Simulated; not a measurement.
`C[CH2][GaH][CH3]` + NH₃ → `[CH3][GaH][NH2]` + `CC`  (ligand exchange at a Ga–C bond)

Calculated with an electronic-structure code (gas phase, PBE0-D4/def2-TZVP geometries, no zero-point term in ΔE). CCSD(T)/CBS adds triple-zeta CCSD(T) − MP2 to the extrapolated MP2 energy (def2 sets, frozen cores). This one scheme is used for every species. DFT in def2-TZVPP. B3LYP here is the variant with VWN-RPA as its local correlation; programs differ in this. For Ga outer-core shells are correlated without core-valence functions, which leaves a few kJ/mol of doubt a bond. Scalar relativity is left out up to krypton. Each species was taken in one conformer, which may not be the lowest.

```json
{"level": "B3LYP-D4", "ΔE (kcal/mol)": "-18.4"}
{"level": "BHLYP", "ΔE (kcal/mol)": "-20.1"}
{"level": "HF/def2-TZVPP", "ΔE (kcal/mol)": "-20.9"}
{"level": "CCSD(T)/def2-TZVPP", "ΔE (kcal/mol)": "-18.1"}
```

Question: What does CCSD(T)/CBS give? (An estimate is asked.)

Answer: The calculation gave: -18.0 kcal/mol. The listed levels differ from it by -0.4, -2.1, -2.9, -0.1 kcal/mol.

Question: What do rigid-rotor, harmonic-oscillator terms from PBE0-D4/def2-TZVP frequencies (298.15 K, 1 bar) make of the CCSD(T)/CBS value? (An estimate is asked.)

Answer: Computed: ΔZPE = +1.0 kcal/mol, ΔH = -17.6 kcal/mol, ΔS = -11 J/(mol·K), ΔG = -16.8 kcal/mol. Modes under 50 cm⁻¹ make the entropy rough.

Largest T1 diagnostic among the species: 0.013.

The D4 term adds +1.3 kcal/mol with B3LYP and +0.7 kcal/mol with PBE0; it sums over pairs of atoms, weighted by their polarisabilities, and B3LYP, whose exchange is more repulsive, gets the larger term. Leaving LDA and LC-ωPBE aside and taking each functional with its dispersion term where it has one, the values, not all of them listed here, spread over 2.8 kcal/mol, from B2PLYP to revPBE-D4.

CCSD(T)/CBS has its own doubt, a few kJ/mol and more with outer-core shells, so smaller differences from it don't rank the levels.

Wall-clock times of runs on species here (4 to 13 atoms): LC-wPBE/def2-TZVPP single point, 0.75 s on 2 threads; revPBE-D4/def2-TZVPP single point (4 runs), 0.56 to 2.4 s each on 2 to 4 threads; PBE-D4/def2-TZVPP single point (4 runs), 0.75 to 2.9 s each on 2 to 4 threads; B3LYP-D4/def2-TZVPP single point (4 runs), 0.83 to 4.5 s each on 2 to 4 threads; CCSD(T)/def2-TZVPP single point (4 runs), 1.6 s to 3.1 min each on 2 to 4 threads; PBE0-D4/def2-TZVP vibrational analysis (4 runs), 7.5 s to 2.6 min each on 2 to 4 threads. The processor was AMD EPYC 7R13 (where recorded). Some hosts were shared with other jobs. The program was a development build.
